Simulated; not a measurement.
Q: Charge is removed step by step from the 2p down level of Cl+, starting from [He] 2s2 2p(up 3, down 3) 3s2 3p4. Method: non-relativistic Kohn-Sham, r2SCAN, spin-polarised, spherical densities, point nucleus; open shells are filled with parallel spins first; meta-GGA in the generalised Kohn-Sham scheme; computed with a radial shooting solver on a logarithmic mesh with Libxc functionals. At the starting occupation the eigenvalue is -207.08 eV. Estimate the energy to remove one whole electron from this level, the eigenvalue at the end, and how far E(n) bends from a straight line.

A: Delta-SCF 225.47 eV; final eigenvalue -244.29 eV; the deviation from the straight line is -4.653 eV at 0.5 electron removed, the largest on the grid computed. Slater's transition state (half an electron removed) gives 225.36 eV. Integrating minus the eigenvalue over the occupation (Janak's theorem) gives 225.47 eV. The mean slope of the eigenvalue, de/dn, is 37.2 eV per electron.

Run times: 5 timed runs behind this took 0.09 s of wall time each, on one thread (processor not recorded).
